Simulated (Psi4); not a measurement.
Sb$_{2}$, charge +1, doublet, geometry from GFN2-xTB (a state made from the parent by changing its charge; the spin is typed, not shown lowest) (core potentials on Sb).

The Psi4 input:
```
memory 2 GB

molecule {
1 2
  Sb   -0.00000000   -0.00000000   -1.34486088
  Sb    0.00000000    0.00000000    1.34486088
}

set basis def2-qzvp
set reference uks

energy('b3lyp')
print_variables()
```

Question: Give the number of basis functions at the level B3LYP/def2-QZVP (Psi4).

Answer: 164

Question: Predict the <S^2> from B3LYP/def2-QZVP.

Answer: 0.752

Question: Predict the nuclear repulsion energy from B3LYP/def2-QZVP.

Answer: 104.0757 Eh

Question: What is the computed total energy (B3LYP/def2-QZVP)?

Answer: -480.387651 Ha

These values belong to the state on which the SCF converged, which isn't shown to be the lowest.
